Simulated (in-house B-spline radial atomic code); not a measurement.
Orbital energies and mean radii along the 106-electron series, configuration [Rn] 5f14 6d5 7s1. The effective charge is n√(-2ε), a non-relativistic measure. Computed with an all-electron radial atomic-structure program (B-spline basis): non-relativistic Hartree-Fock, average of the configuration, point nuclei.

For ions that NIST doesn't list, the configuration is carried over from the isoelectronic series.

This level leaves out relativity, spin-orbit splitting included, which matters for heavy ions.

```json
{"ion": "Hs2+", "Z": "108", "energy of 7s (Eh)": "-0.74524", "mean radius of 7s (bohr)": "3.2016", "energy of 6p (Eh)": "-2.5653", "mean radius of 6p (bohr)": "1.3935", "energy of 5d (Eh)": "-10.123", "mean radius of 5d (bohr)": "0.64325", "effective charge of 7s": "8.546"}
{"ion": "Mt3+", "Z": "109", "energy of 7s (Eh)": "-1.091", "mean radius of 7s (bohr)": "2.9019", "energy of 6p (Eh)": "-3.1655", "mean radius of 6p (bohr)": "1.3452", "energy of 5d (Eh)": "-11.154", "mean radius of 5d (bohr)": "0.63128", "effective charge of 7s": "10.34"}
{"ion": "Ds4+", "Z": "110", "energy of 7s (Eh)": "-1.4727", "mean radius of 7s (bohr)": "2.6781", "energy of 6p (Eh)": "-3.8134", "mean radius of 6p (bohr)": "1.3005", "energy of 5d (Eh)": "-12.251", "mean radius of 5d (bohr)": "0.6197", "effective charge of 7s": "12.014"}
{"ion": "Rg5+", "Z": "111", "energy of 7s (Eh)": "-1.8875", "mean radius of 7s (bohr)": "2.5009", "energy of 6p (Eh)": "-4.5044", "mean radius of 6p (bohr)": "1.2592", "energy of 5d (Eh)": "-13.409", "mean radius of 5d (bohr)": "0.60852", "effective charge of 7s": "13.6"}
{"ion": "Cn6+", "Z": "112", "energy of 7s (Eh)": "?", "mean radius of 7s (bohr)": "?", "energy of 6p (Eh)": "?", "mean radius of 6p (bohr)": "?", "energy of 5d (Eh)": "?", "mean radius of 5d (bohr)": "?", "effective charge of 7s": "?"}
{"ion": "Fl8+", "Z": "114", "energy of 7s (Eh)": "-3.312", "mean radius of 7s (bohr)": "2.1253", "energy of 6p (Eh)": "-6.8117", "mean radius of 6p (bohr)": "1.1522", "energy of 5d (Eh)": "-17.212", "mean radius of 5d (bohr)": "0.57714", "effective charge of 7s": "18.016"}
{"ion": "Mc9+", "Z": "115", "energy of 7s (Eh)": "?", "mean radius of 7s (bohr)": "?", "energy of 6p (Eh)": "?", "mean radius of 6p (bohr)": "?", "energy of 5d (Eh)": "?", "mean radius of 5d (bohr)": "?", "effective charge of 7s": "?"}
{"ion": "Lv10+", "Z": "116", "energy of 7s (Eh)": "-4.4009", "mean radius of 7s (bohr)": "1.9494", "energy of 6p (Eh)": "-8.5308", "mean radius of 6p (bohr)": "1.0922", "energy of 5d (Eh)": "-20.004", "mean radius of 5d (bohr)": "0.55789", "effective charge of 7s": "20.768"}
{"ion": "Ts11+", "Z": "117", "energy of 7s (Eh)": "?", "mean radius of 7s (bohr)": "?", "energy of 6p (Eh)": "?", "mean radius of 6p (bohr)": "?", "energy of 5d (Eh)": "?", "mean radius of 5d (bohr)": "?", "effective charge of 7s": "?"}
{"ion": "Og12+", "Z": "118", "energy of 7s (Eh)": "-5.5943", "mean radius of 7s (bohr)": "1.8081", "energy of 6p (Eh)": "-10.386", "mean radius of 6p (bohr)": "1.0392", "energy of 5d (Eh)": "-22.992", "mean radius of 5d (bohr)": "0.53985", "effective charge of 7s": "23.415"}
```

(1) Fill in the row of Cn6+.

(2) Fill in the row of Mc9+.

(3) Fill in the row of Ts11+.

(4) How does the screening of 7s change?

Answers

(1) energy of 7s (Eh): -2.3332; mean radius of 7s (bohr): 2.355; energy of 6p (Eh): -5.2357; mean radius of 6p (bohr): 1.2209; energy of 5d (Eh): -14.623; mean radius of 5d (bohr): 0.59771; effective charge of 7s: 15.121.

(2) energy of 7s (Eh): -3.8431; mean radius of 7s (bohr): 2.0321; energy of 6p (Eh): -7.6539; mean radius of 6p (bohr): 1.1212; energy of 5d (Eh): -18.583; mean radius of 5d (bohr): 0.56735; effective charge of 7s: 19.407.

(3) energy of 7s (Eh): -4.9848; mean radius of 7s (bohr): 1.8752; energy of 6p (Eh): -9.4418; mean radius of 6p (bohr): 1.0649; energy of 5d (Eh): -21.474; mean radius of 5d (bohr): 0.54872; effective charge of 7s: 22.102.

(4) Z less the effective charge goes from 99.45 at Z = 108 to 94.59 at Z = 118.

Time and hardware: 10 timed runs behind this needed 0.11 to 0.18 s of wall time each (median 0.16 s), on one thread (processor not recorded).
